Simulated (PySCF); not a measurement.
# One molecule, a ladder of functionals, a line

Molecule: `F[SiH2]SC[SiH3]`, CH₇FSSi₂.

Geometry (Å), atoms numbered from 1 in this order:
```xyz
12

F     2.609   -1.397    1.089
Si    2.314   -0.290   -0.067
S     1.029    1.224    0.671
C    -0.485    0.234    1.006
Si   -1.615    0.150   -0.510
H     3.579    0.397   -0.433
H     1.711   -1.048   -1.194
H    -1.000    0.750    1.831
H    -0.212   -0.762    1.388
H    -1.990    1.536   -0.915
H    -0.902   -0.520   -1.637
H    -2.851   -0.626   -0.181
```

GIAO shieldings (ppm, equivalent atoms averaged) in PySCF on the PBE0-D3(BJ)/def2-SVP geometry, basis pcSseg-2, gas phase, non-relativistic:

```tsv
functional	exact exchange (%)	σ(F1)	σ(Si2)	σ(Si5)	σ(S3)
BLYP	0	344.3	314.8	385.5	538.2
BP86	0	345.5	322.6	395.4	560.1
PBE	0	345.1	323.3	397.4	561.7
PBE0	25	359.0	341.6	409.7	601.7
mPW1PW91	25	359.4	340.9	407.9	599.8
BHandHLYP	50	368.7	351.7	411.4	613.2
HF	100	386.0	394.9	441.4	679.0
```

(1) Fit each shielding as a line in the percentage of exact exchange.

(2) What does the line predict for B3LYP (20 %), and what does the run give?

## Answers

(1) σ(F1) = 346.4 + 0.42 x (rms 1.9 ppm); σ(Si2) = 320.6 + 0.73 x (rms 3.5 ppm); σ(Si5) = 393.6 + 0.47 x (rms 4.5 ppm); σ(S3) = 558.1 + 1.23 x (rms 10.3 ppm). The functionals also differ in their semilocal parts, which the line can't hold; Hartree–Fock has no correlation at all.

(2) σ(F1): 354.8 predicted, 355.5 computed; σ(Si2): 335.2 predicted, 329.1 computed; σ(Si5): 403.0 predicted, 395.7 computed; σ(S3): 582.7 predicted, 571.2 computed ppm.

Run times: 8 timed runs behind this (inputs of 12 atoms) took 25 to 50 s of wall time each (median 46 s), on one thread of Arm Neoverse V1. Among them: HF/pcSseg-2 NMR shielding, 25 s; B3LYP/pcSseg-2 NMR shielding, 37 s; mPW1PW91/pcSseg-2 NMR shielding, 46 s; PBE0/pcSseg-2 NMR shielding, 47 s; BLYP/pcSseg-2 NMR shielding, 50 s; BP86/pcSseg-2 NMR shielding, 50 s. This isn't a like-for-like benchmark. The hosts were shared, so the times are rough.
